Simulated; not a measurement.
Values are calculated unless marked as measured or tabulated.
Ionisation of neutral astatine, [Hg] 6p5, to At+, [Hg] 6p4, under several functionals. Dirac Kohn-Sham, spin-unpolarised, spherical densities, finite nucleus; open shells fill j = l - 1/2 first; a radial shooting solver on a logarithmic mesh with Libxc functionals.

SOGGA: E(At) (hartree) -22912.9343; Exc (hartree) -408.9018; IE (eV) 9.397; -e(HOMO) (eV) 5.707; <r> HOMO (bohr) 2.761; IE error (eV) +0.080
BP86: E(At) (hartree) -22922.0517; Exc (hartree) -418.0991; IE (eV) 9.591; -e(HOMO) (eV) 5.898; <r> HOMO (bohr) 2.763; IE error (eV) +0.274
RPBE: E(At) (hartree) -22920.1754; Exc (hartree) -416.2059; IE (eV) 9.405; -e(HOMO) (eV) 5.725; <r> HOMO (bohr) 2.771; IE error (eV) +0.087
exchange-only PBE: E(At) (hartree) -22914.3579; Exc (hartree) -410.3206; IE (eV) 8.578; -e(HOMO) (eV) 4.949; <r> HOMO (bohr) 2.834; IE error (eV) -0.740
PBEsol: E(At) (hartree) -22913.6025; Exc (hartree) -409.5735; IE (eV) 9.486; -e(HOMO) (eV) 5.791; <r> HOMO (bohr) 2.760; IE error (eV) +0.169
B86b exchange with PBE correlation: E(At) (hartree) -22921.1030; Exc (hartree) -417.1425; IE (eV) 9.476; -e(HOMO) (eV) 5.787; <r> HOMO (bohr) 2.768; IE error (eV) +0.158

NIST Atomic Spectra Database: 9.318 eV (measured). Closest: SOGGA. The Delta-SCF values span 1.01 eV, the total energies 9.12 hartree. The highest occupied level is 6p3/2. Spin polarisation and multiplet splitting are left out, so open shells lie too high by an amount that depends on their filling.

Beside tabulated values, note that spin-unpolarised runs miss the spin-polarisation part of the exchange energy of open shells.

Timing: 12 timed runs behind this took 0.16 to 0.17 s of wall time each (median 0.16 s), on one thread (processor not recorded).
